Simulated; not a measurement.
The numbers below are computed, except where a source is named.
Species: Ds I. Configuration: [Rn] 5f14 6d9 7p1 (a chosen configuration; the ground configuration is not known). Code: a radial shooting solver on a logarithmic mesh with Libxc functionals. Model: scalar-relativistic Kohn-Sham, exchange-only PBE, spin-unpolarised, spherical densities, finite nucleus; Fermi nuclear charge, rms radius 6.05 fm (estimated from 0.836 A^(1/3) + 0.57 fm).

Unscreened Slater integrals over Kohn-Sham orbitals (hartree). Empty in this configuration: 7s.

integral       value
F0(7p,7p)    0.18815
F2(7p,7p)   0.095644
F0(7p,6d)    0.24173
F2(7p,6d)   0.070912
G1(7p,6d)   0.039430
G3(7p,6d)   0.028033
F0(7p,6p)    0.24932
F2(7p,6p)   0.041662
G0(7p,6p)  0.0055483
G2(7p,6p)  0.0075906
F0(7p,5f)    0.25384
F2(7p,5f)   0.022823
G2(7p,5f)  0.0045267
G4(7p,5f)  0.0040670
F0(7p,7s)    0.23231
G1(7p,7s)   0.096630
F0(6d,6d)    0.47595
F2(6d,6d)    0.24692
F4(6d,6d)    0.16309
F0(6d,6p)    0.56227
F2(6d,6p)    0.26517
G1(6d,6p)    0.29094
G3(6d,6p)    0.18234
F0(6d,5f)    0.60800
F2(6d,5f)    0.17109
F4(6d,5f)   0.083472
G1(6d,5f)   0.058443
G3(6d,5f)   0.051684
G5(6d,5f)   0.041443
F0(6d,7s)    0.38950
G2(6d,7s)    0.14188
F0(6p,6p)    0.73173
F2(6p,6p)    0.40058
F0(6p,5f)    0.85834
F2(6p,5f)    0.34772
G2(6p,5f)    0.17158
G4(6p,5f)    0.13584
F0(6p,7s)    0.42570
G1(6p,7s)   0.045740
F0(5f,5f)     1.2005
F2(5f,5f)    0.61082
F4(5f,5f)    0.40672
F6(5f,5f)    0.30204
F0(5f,7s)    0.44510
G3(5f,7s)   0.017416
F0(7s,7s)    0.34584

Derived for the open shells (J is the average intra-shell exchange parameter used in DFT+U). 6d: Racah B = F2/49 - 5 F4/441 = 0.003190 hartree, C = 35 F4/441 = 0.01294 hartree, C/B = 4.06, F4/F2 = 0.660, J = (F2 + F4)/14 = 0.02929 hartree. 7p: J = F2/5 = 0.01913 hartree.

The calculation behind this needed 0.26 s on one thread of Arm Neoverse N1. The host was shared with other jobs, which can slow a run.
